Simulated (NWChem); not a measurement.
|  | SMILES | formula | geometry optimised at |
|---|---|---|---|
| A | C[SiH](O)F | CH5FOSi | PBE0/def2-SVP |
| B | C[SiH](O)Cl | CH5ClOSi | PBE0/def2-SVP |
| C | O=C[C@H](F)[SiH2]F | C2H4F2OSi | PBE0/def2-SVP |
| D | C[SiH](O)Br | CH5BrOSi | PBE0/def2-SVP |

**Question.** Rank by vertical ionisation energy (ΔSCF), lowest first, as NWChem gives it at CAM-B3LYP/def2-SVP. Flexible species stand in one conformer each, which need not be the lowest.

**Answer.** C (10.27 eV), D (10.53 eV), B (10.93 eV), A (11.32 eV)
